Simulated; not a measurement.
All-electron atom: Kr III in [Ar] 3d10 4s1 4p4 5s1 (not the ground configuration). Calculated with a radial shooting solver on a logarithmic mesh with Libxc functionals: Dirac Kohn-Sham, PBEsol, spin-unpolarised, spherical densities, point nucleus; open shells fill j = l - 1/2 first.

Unscreened Slater integrals over Kohn-Sham orbitals (eV). Large and small components are both included. Empty in this configuration: 4d3/2.

\begin{tabular}{lr}
integral & value \\ \hline
F0(5s1/2,5s1/2) & 6.8106 \\
F0(5s1/2,4p3/2) & 8.3749 \\
G1(5s1/2,4p3/2) & 0.79195 \\
F0(5s1/2,4p1/2) & 8.3957 \\
G1(5s1/2,4p1/2) & 0.76655 \\
F0(5s1/2,4s1/2) & 8.5344 \\
G0(5s1/2,4s1/2) & 0.48898 \\
F0(5s1/2,4d3/2) & 7.7696 \\
G2(5s1/2,4d3/2) & 2.1881 \\
F0(4p3/2,4p3/2) & 14.563 \\
F2(4p3/2,4p3/2) & 7.7004 \\
F0(4p3/2,4p1/2) & 14.685 \\
G2(4p3/2,4p1/2) & 7.7565 \\
F0(4p3/2,4s1/2) & 15.503 \\
G1(4p3/2,4s1/2) & 10.411 \\
F0(4p3/2,4d3/2) & 11.591 \\
F2(4p3/2,4d3/2) & 5.4650 \\
G1(4p3/2,4d3/2) & 6.5332 \\
G3(4p3/2,4d3/2) & 3.9709 \\
F0(4p1/2,4p1/2) & 14.811 \\
F0(4p1/2,4s1/2) & 15.656 \\
G1(4p1/2,4s1/2) & 10.603 \\
F0(4p1/2,4d3/2) & 11.647 \\
G1(4p1/2,4d3/2) & 6.4381 \\
F0(4s1/2,4s1/2) & 16.689 \\
F0(4s1/2,4d3/2) & 12.016 \\
G2(4s1/2,4d3/2) & 4.3003 \\
F0(4d3/2,4d3/2) & 9.9611 \\
F2(4d3/2,4d3/2) & 5.0724 \\
\end{tabular}

Time and hardware: the calculation behind this took 0.13 s on one thread (processor not recorded).
